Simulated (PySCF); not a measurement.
Al(H)2(Me)(OH2) (CH7AlO), SMILES O.[CH3][AlH2] (of its parts, which are bonded in the computed structure), neutral, multiplicity 1.

The structure is a stationary point at B3LYP-D3(BJ)/def2-SVP.

All values below come from B3LYP/def2-TZVPD (PySCF).

Isolated molecule, no solvent.

Computed frontier levels, gap, dipole moment and polarisability:
- highest occupied level: -7.05 eV
- lowest empty level: -1.35 eV
- orbital gap: 5.69 eV
- dipole moment: 4.26 D
- quadrupole, principal values (traceless, Buckingham form, about the centre of nuclear charge): -9.27, -4.20, 13.47 D·Å
- mean static polarisability: 54.4 bohr³ (8.05 Å³)
- polarisability, principal values: 50.2, 52.6, 60.2 bohr³
